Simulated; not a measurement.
Kinetic energies: the exact non-interacting value of the Kohn-Sham orbitals and orbital-free approximations, as 100 (|E| - |E exact|)/|E exact|, negative where the magnitude is too small. Species: Hs+ [Rn] 5f14 6d5 7s2; I6+ [Kr] 4d10 5s1; Au [Xe] 4f14 5d10 6s1. Calculated with a radial shooting solver on a logarithmic mesh with Libxc functionals: non-relativistic Kohn-Sham, exchange-only B88, spin-polarised, spherical densities, point nucleus. Every spin shell is full or empty, so the densities are truly spherical. Functionals are evaluated on that one density, not self-consistently.

functional	Hs+	I6+	Au
exact (hartree)	37553.9	6910.04	17865.7
Thomas-Fermi	-4.18	-5.21	-4.65
von Weizsacker	-68.01	-59.16	-64.45
TF + vW	+27.81	+35.63	+30.91
TF + vW/9	-0.62	-0.68	-0.70
TF + vW/5	+2.22	+2.95	+2.46
LC94	+0.04	+0.06	+0.01
APBEK	+0.06	+0.11	+0.04
revAPBEK	+0.17	+0.29	+0.17
Perdew 92	-0.62	-0.67	-0.69
Thakkar	-0.85	-0.60	-0.79
Pearson	-0.75	-0.91	-0.85
LKT	+14.23	+18.81	+15.97
PG1	+11.06	+14.77	+12.45
DePristo-Kress	-0.20	-0.11	-0.21
Ernzerhof	-0.44	-0.40	-0.48

Timing: 3 timed runs behind this took 0.21 to 0.37 s of wall time each, on one thread (processor not recorded).
